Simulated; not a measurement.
All-electron atom: the nickel ion Ni13+ in [Ne] 3s2 3p3.

Method: non-relativistic Kohn-Sham, XLYP, spin-polarised, spherical densities, point nucleus; open shells are filled with parallel spins first; computed with a radial shooting solver on a logarithmic mesh with Libxc functionals.

Energy parts (hartree):
part                       energy
total                 -1432.42688
kinetic                1431.82155
electron-nucleus      -3180.41124
Hartree                 367.21720
exchange-correlation    -51.05438

Orbitals (lengths in bohr, moments of r in powers of bohr; <r^-3> diverges for s and p1/2; r(max) is where P^2 peaks):
\begin{tabular}{lrrrr}
orbital & occ. & eigenvalue (hartree) & <r^-3> & r(max) \\ \hline
1s up & 1 & -313.7456 & - & 0.03614 \\
1s down & 1 & -313.6557 & - & 0.03614 \\
2s up & 1 & -50.21623 & - & 0.2069 \\
2s down & 1 & -50.14445 & - & 0.2070 \\
2p up & 3 & -45.82498 & 606.2 & 0.1654 \\
2p down & 3 & -45.72147 & 605.4 & 0.1656 \\
3s up & 1 & -16.43264 & - & 0.5983 \\
3s down & 1 & -16.06795 & - & 0.5989 \\
3p up & 3 & -15.02456 & 117.0 & 0.5848 \\
3p down & 0 & -14.66517 & 116.4 & 0.5851 \\
\end{tabular}

The highest occupied level is 3p up at -408.84 eV. For comparison, the ionisation energy in NIST's Atomic Spectra Database is 429 eV (semi-empirical). In exact Kohn-Sham theory the highest level is minus the ionisation energy, but local and semilocal functionals leave it too shallow, through self-interaction and a potential that decays too fast; potentials with the right tail come closer. The electron density at the nucleus is 1.504e+04 e/bohr^3. Spin moment in Bohr magnetons: 3. The density falls to 0.001 e/bohr^3 at r = 1.61 bohr. The spin density at the nucleus is -0.867 e/bohr^3 (1s -2.401, 2s 0.275, 3s 1.258), a Fermi contact field of -45.5 T. Summed over all electrons, <r^2> = 2.856 bohr^2, which gives a Langevin (diamagnetic) susceptibility term of -2.26 x 10^-6 cm^3/mol.

Timing: the calculation behind this took 0.14 s of wall time on one thread (processor not recorded).
